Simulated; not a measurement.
Reactions of C$_{3}$H$_{9}$BO$_{2}$ (`CC(C)B(O)O`).

Program: an electronic-structure code. Geometries: PBE0-D4/def2-TZVP. ΔE: electronic, gas phase. CCSD(T)/CBS adds triple-zeta CCSD(T) − MP2 to the extrapolated MP2 energy (def2 sets, frozen cores). This one scheme is used for every species. Elements past krypton have def2 core potentials. For Ga, In outer-core shells are correlated without core-valence functions, which leaves a few kJ/mol of doubt a bond. Scalar relativity is left out up to krypton. Each species was taken in one conformer, which may not be the lowest. Close contacts that the SMILES don't draw, and that count in the energies: In···O 2.43 Å in `OB(O)[O][InH2]`.

```json
{"reaction": "`CC(C)B(O)O` + `CN[SiH2]Cl` → `CC(C)N(C)[SiH2]Cl` + `OBO`", "CCSD/CBS(def2) (kJ/mol)": "50", "CCSD(T)/CBS(def2) (kJ/mol)": "47"}
{"reaction": "`CC(C)B(O)O` + `C=CCO[SiH3]` → `C=CCOB(O)O` + `CC(C)[SiH3]`", "CCSD/CBS(def2) (kJ/mol)": "-29", "CCSD(T)/CBS(def2) (kJ/mol)": "-29"}
{"reaction": "`CC(C)B(O)O` + `C=CCO` → `C=CCOB(O)O` + `CCC`", "CCSD/CBS(def2) (kJ/mol)": "-127", "CCSD(T)/CBS(def2) (kJ/mol)": "-124"}
{"reaction": "`CC(C)B(O)O` + `[OH][GaH][Cl]` → `CC(C)[O][GaH][Cl]` + `OBO`", "CCSD/CBS(def2) (kJ/mol)": "67", "CCSD(T)/CBS(def2) (kJ/mol)": "65"}
{"reaction": "`CC(C)B(O)O` + `[OH][InH2]` → `OB(O)[O][InH2]` + `CCC`", "CCSD/CBS(def2) (kJ/mol)": "-160", "CCSD(T)/CBS(def2) (kJ/mol)": "-157"}
{"reaction": "`CC(C)B(O)O` + `[SiH3]S` → `OB(O)S[SiH3]` + `CCC`", "CCSD/CBS(def2) (kJ/mol)": "-51", "CCSD(T)/CBS(def2) (kJ/mol)": "-53"}
{"reaction": "`CC(C)B(O)O` + `N[SiH](N)F` → `CN[SiH](N)F` + `CCB(O)O`", "CCSD/CBS(def2) (kJ/mol)": "37", "CCSD(T)/CBS(def2) (kJ/mol)": "38"}
{"reaction": "`CC(C)B(O)O` + `N#Cc1ccc[nH]1` → `OB(O)c1ccc[nH]1` + `CC(C)C#N`", "CCSD/CBS(def2) (kJ/mol)": "-43", "CCSD(T)/CBS(def2) (kJ/mol)": "-41"}
{"reaction": "`CC(C)B(O)O` + `CCCCS` → `CCCCSC` + `CCB(O)O`", "CCSD/CBS(def2) (kJ/mol)": "3", "CCSD(T)/CBS(def2) (kJ/mol)": "2"}
{"reaction": "`CC(C)B(O)O` + `CCO` → `CCOB(O)O` + `CCC`", "CCSD/CBS(def2) (kJ/mol)": "-133", "CCSD(T)/CBS(def2) (kJ/mol)": "-130"}
```

Largest T1 diagnostic: 0.017, for `[OH][InH2]`.

Wall-clock times of runs on species here (5 to 19 atoms): PBE0-D4/def2-TZVP relaxation (25 runs), 7.5 to 47 s each on 2 to 4 threads, plus one NVIDIA H100 GPU for 7 of the runs; PBE0-D4/def2-TZVP vibrational analysis (17 runs), 24 s to 4.7 min each on 2 to 4 threads. They ran on various AMD EPYC, Arm Neoverse and Intel Xeon processors (where recorded). Some hosts and some GPUs were shared with other jobs. The program was a development build.
